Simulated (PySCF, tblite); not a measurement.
Isomers of C6H11OP, one GFN2-xTB conformer each. Single-point energies are computed at PBE0/pcSseg-1 (PySCF, gas phase, no added dispersion term), electronic only.

Question: Rank them by PBE0/pcSseg-1 energy, lowest first (kcal/mol).
A. `[CH3:1][C:2]([CH3:3])([CH3:4])[CH2:5][P:6]=[C:7]=[O:8]` with C2–C5–P6–C7 91°
B. `[CH:1]#[C:2][P:3](=[O:4])([CH2:5][CH3:6])[CH2:7][CH3:8]` with C2–P3–C5–C6 57°, C2–P3–C7–C8 -178°
C. `[CH3:1][O:2][C:3]1=[CH:4][CH2:5][CH2:6][P:7]1[CH3:8]` with C1–O2–C3–C4 0°, C3–C4–C5–C6 -13°, C4–C5–C6–P7 19°, C5–C6–P7–C8 81°, O2–C3–P7–C6 -171°
D. `[CH3:1][CH2:2][C:3]([CH3:4])([CH3:5])[P:6]=[C:7]=[O:8]` with C1–C2–C3–C4 179°, C2–C3–P6–C7 180°
E. `[CH3:1][C:2]1=[C:3]([CH3:4])[P@@H:5](=[O:6])[CH2:7][CH2:8]1` with C2–C3–P5–O6 -138°, C3–P5–C7–C8 22°, P5–C7–C8–C2 -26°, C1–C2–C8–C7 -162°
F. `[CH:1]#[C:2][P@@H:3](=[O:4])[C@@H:5]([CH3:6])[CH2:7][CH3:8]` with C2–P3–C5–C6 62°, P3–C5–C7–C8 -60°
G. `[CH3:1][CH:2]=[C:3]=[P:4][CH2:5][CH2:6][CH2:7][OH:8]` with C3–P4–C5–C6 74°, P4–C5–C6–C7 62°, C5–C6–C7–O8 -58°, C6–C7–O8–H 171°
H. `[CH3:1][P@@H:2](=[O:3])[C:4]1=[CH:5][CH2:6][CH2:7][CH2:8]1` with C1–P2–C4–C5 -126°, C4–C5–C6–C7 13°, C5–C6–C7–C8 -20°, C6–C7–C8–C4 20°, P2–C4–C8–C7 169°
I. `[CH2:1]=[CH:2][P:3]([CH2:4][CH3:5])[C:6]([CH3:7])=[O:8]` with C1–C2–P3–C4 167°, C2–P3–C4–C5 -178°, C2–P3–C6–C7 72°
J. `[CH3:1][C:2]1=[CH:3][P@@:4]([CH3:5])(=[O:6])[CH2:7][CH2:8]1` with C2–C3–P4–C5 97°, C3–P4–C7–C8 20°, P4–C7–C8–C2 -24°, C1–C2–C8–C7 -164°

Answer: J (0.0), E (7.4), H (12.1), A (25.9), D (27.7), C (32.3), I (34.3), B (42.4), F (53.4), G (62.2).

As drawn, the lowest has a P=O bond, which the highest lacks; the highest has cumulated double bonds and an O–H bond, which the lowest lacks. Neighbours under 2.5 kcal/mol apart (CC(C)(C)CP=C=O and CCC(C)(C)P=C=O; COC1=CCCP1C and C=CP(CC)C(C)=O) can change places with a better method, another conformer or zero-point energy. GFN2-xTB itself gives, in the same order: 2.2, 0.0, 4.6, 50.1, 52.0, 42.1, 63.6, 42.4, 41.3, 80.7. GFN2-xTB puts CC1=C(C)[P@@H](=O)CC1 lowest instead; measured from each level's own lowest isomer, the values differ by up to 29.3 kcal/mol (C=CP(CC)C(C)=O: 63.6 against 34.3).

Q: Which frontier levels, dipoles and rotational constants go with these structures?

A: 
```json
{"SMILES": "CC1=C[P@@](C)(=O)CC1", "HOMO (eV, PBE0/pcSseg-1)": "-7.28", "LUMO (eV)": "-0.31", "dipole (D)": "4.98", "A, B, C (MHz)": "3132, 1212, 1150"}
{"SMILES": "CC1=C(C)[P@@H](=O)CC1", "HOMO (eV, PBE0/pcSseg-1)": "-7.27", "LUMO (eV)": "-0.30", "dipole (D)": "4.80", "A, B, C (MHz)": "2609, 1535, 1030"}
{"SMILES": "C[P@@H](=O)C1=CCCC1", "HOMO (eV, PBE0/pcSseg-1)": "-7.45", "LUMO (eV)": "-0.31", "dipole (D)": "4.28", "A, B, C (MHz)": "3550, 1091, 915.0"}
{"SMILES": "CC(C)(C)CP=C=O", "HOMO (eV, PBE0/pcSseg-1)": "-6.55", "LUMO (eV)": "-1.73", "dipole (D)": "2.26", "A, B, C (MHz)": "2872, 1054, 934.6"}
{"SMILES": "CCC(C)(C)P=C=O", "HOMO (eV, PBE0/pcSseg-1)": "-6.47", "LUMO (eV)": "-1.77", "dipole (D)": "2.51", "A, B, C (MHz)": "2761, 1151, 1030"}
{"SMILES": "COC1=CCCP1C", "HOMO (eV, PBE0/pcSseg-1)": "-6.18", "LUMO (eV)": "0.59", "dipole (D)": "2.19", "A, B, C (MHz)": "2578, 1411, 1080"}
{"SMILES": "C=CP(CC)C(C)=O", "HOMO (eV, PBE0/pcSseg-1)": "-6.49", "LUMO (eV)": "-1.08", "dipole (D)": "2.02", "A, B, C (MHz)": "2083, 1448, 972.1"}
{"SMILES": "C#CP(=O)(CC)CC", "HOMO (eV, PBE0/pcSseg-1)": "-7.57", "LUMO (eV)": "-0.16", "dipole (D)": "4.19", "A, B, C (MHz)": "1920, 1436, 1174"}
{"SMILES": "C#C[P@@H](=O)[C@@H](C)CC", "HOMO (eV, PBE0/pcSseg-1)": "-7.78", "LUMO (eV)": "-0.39", "dipole (D)": "4.03", "A, B, C (MHz)": "2791, 1223, 950.3"}
{"SMILES": "CC=C=PCCCO", "HOMO (eV, PBE0/pcSseg-1)": "-6.18", "LUMO (eV)": "-0.45", "dipole (D)": "2.61", "A, B, C (MHz)": "3233, 843.6, 829.3"}
```

Q: What happens when harmonic zero-point energies from GFN2-xTB frequencies are added?

A: 
| SMILES | ZPE (kcal/mol) | electronic (kcal/mol) | with ZPE (kcal/mol) |
| --- | --- | --- | --- |
| CC1=C[P@@](C)(=O)CC1 | 97.6 | 0.0 | 0.0 |
| CC1=C(C)[P@@H](=O)CC1 | 97.4 | 7.4 | 7.1 |
| C[P@@H](=O)C1=CCCC1 | 97.6 | 12.1 | 12.0 |
| CC(C)(C)CP=C=O | 98.4 | 25.9 | 26.7 |
| CCC(C)(C)P=C=O | 98.5 | 27.7 | 28.6 |
| COC1=CCCP1C | 97.7 | 32.3 | 32.3 |
| C=CP(CC)C(C)=O | 95.8 | 34.3 | 32.5 |
| C#CP(=O)(CC)CC | 96.2 | 42.4 | 40.9 |
| C#C[P@@H](=O)[C@@H](C)CC | 96.2 | 53.4 | 51.9 |
| CC=C=PCCCO | 97.2 | 62.2 | 61.7 |

The zero-point energies span 2.7 kcal/mol. The order is unchanged.

Wall time of the runs with 19 atoms in the input, where recorded: PBE0/pcSseg-1 NMR shielding in PySCF (10 runs), 32 s to 2.1 min each. They ran on one thread of Arm Neoverse V1 (where recorded). Some hosts were shared, so the times are rough.
